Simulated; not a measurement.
Values are calculated unless marked as measured or tabulated.
All-electron atom: neutral thulium in [Xe] 4f13 6s1.75 6p0.25 (fractional occupations, a model configuration).

Code: a radial shooting solver on a logarithmic mesh with Libxc functionals. Model: scalar-relativistic Kohn-Sham, exchange-only LDA, spin-polarised, spherical densities, finite nucleus; open shells are filled with parallel spins first (spin-orbit coupling, left out, can overturn this in heavy ions); Fermi nuclear charge, rms radius 5.2256 fm.

Energy parts (eV):
| part | energy |
|---|---|
| total | -368728.94 |
| kinetic | 400747.85 |
| electron-nucleus | -906708.41 |
| Hartree | 144566.83 |
| exchange | -7335.21 |

Orbitals (lengths in bohr, moments of r in powers of bohr; <r^-3> diverges for s and p1/2):
orbital	occ.	eigenvalue (eV)	<r^-3>	<r^2>	<r^4>
1s up	1	-59220.49	-	0.0005493	8.099e-07
1s down	1	-59220.49	-	0.0005493	8.099e-07
2s up	1	-9991.893	-	0.008527	0.0001252
2s down	1	-9991.871	-	0.008527	0.0001252
2p up	3	-8827.329	15110	0.006949	0.00009551
2p down	3	-8827.312	15110	0.006949	0.00009550
3s up	1	-2244.512	-	0.05593	0.004713
3s down	1	-2244.036	-	0.05592	0.004711
3p up	3	-1891.739	3275	0.05634	0.004984
3p down	3	-1891.265	3276	0.05633	0.004982
3d up	5	-1454.759	432.9	0.04692	0.003895
3d down	5	-1454.389	433.1	0.04690	0.003892
4s up	1	-441.1894	-	0.2803	0.1144
4s down	1	-440.2237	-	0.2803	0.1145
4p up	3	-325.1669	744.1	0.3183	0.1520
4p down	3	-324.2160	743.8	0.3184	0.1521
4d up	5	-170.9532	82.61	0.3800	0.2366
4d down	5	-170.0231	82.55	0.3803	0.2371
5s up	1	-52.9119	-	1.706	4.396
5s down	1	-52.4320	-	1.713	4.432
5p up	3	-26.4282	90.59	2.492	10.05
5p down	3	-26.0579	89.86	2.503	10.12
6s up	1	-3.6498	-	18.26	552.0
6s down	0.75	-3.2251	-	18.18	551.4
4f up	7	-2.8132	11.44	0.9299	3.865
4f down	6	-1.9971	11.35	0.9608	4.350
6p up	0.25	-0.9509	3.467	45.14	3726

The highest occupied level is 6p up at -0.951 eV. The density falls to 0.001 e/bohr^3 at r = 5.09 bohr.

Empty levels of this run are not shown, since the potential may be unsettled where no density lies.

The calculation behind this needed 0.98 s of wall time on one thread (processor not recorded).
